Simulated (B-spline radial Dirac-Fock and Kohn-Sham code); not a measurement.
# Photoemission from Db at 1620 eV, detector at θ = 45°, φ = 0°

System: atomic dubnium, configuration [Rn] 5f14 6d3 7s2 (predicted ground configuration). The computed values come from an atomic code on a B-spline grid: Dirac-Hartree-Slater photoionisation with a Latter tail; cross sections with all multipoles, angular parameters from the dipole term and its interference with E2. Thresholds are orbital energies of the model. For linearly polarised light dσ/dΩ = σ/(4π) [1 + β P₂(cos θ) + (δ + γ cos²θ) sin θ cos φ], with θ from the polarisation vector and φ the angle between the beam and the projection of the electron momentum on the plane normal to the polarisation. The dipole factor is 1 + βP₂ and the non-dipole term is the rest of the bracket. Open shells are filled statistically over j.

```csv
subshell,threshold (eV),σ (kb),β,γ,δ,dipole factor,non-dipole term,dσ/dΩ (kb/sr)
4p3/2,1608.7,113,-0.48,-0.07,-0.003,0.880,-0.026,7.68
4d3/2,1281.2,161,-0.09,-0.02,0.243,0.976,+0.163,14.6
4d5/2,1193.3,260,0.41,0.20,0.166,1.103,+0.187,26.6
4f5/2,760.6,479,0.72,-0.08,0.019,1.179,-0.016,44.3
4f7/2,735.3,610,0.77,-0.08,0.023,1.192,-0.014,57.1
5s,562.3,10.3,0.97,0.77,0.010,1.243,+0.278,1.24
5p1/2,473.0,7.37,0.75,0.87,0.002,1.188,+0.310,0.878
5p3/2,334.6,39.3,0.96,0.39,0.016,1.241,+0.150,4.35
5d3/2,203.0,44.2,0.78,0.18,0.008,1.196,+0.070,4.45
5d5/2,182.7,66.4,1.20,0.14,0.003,1.300,+0.051,7.14
5f5/2,32.53,53.6,1.04,0.00,0.031,1.259,+0.022,5.46
5f7/2,28.93,67.0,1.06,0.00,0.034,1.266,+0.025,6.87
6s,89.04,2.55,1.11,0.75,0.005,1.278,+0.271,0.314
6p1/2,60.07,1.67,1.00,0.88,-0.023,1.251,+0.296,0.206
6p3/2,36.04,6.65,1.08,0.37,0.002,1.270,+0.132,0.742
6d3/2,5.95,0.967,0.88,0.15,-0.001,1.220,+0.054,0.0981
6d5/2,4.60,1.24,1.27,0.10,-0.001,1.318,+0.036,0.133
7s,8.01,0.259,1.13,0.75,0.005,1.283,+0.268,0.0320
```
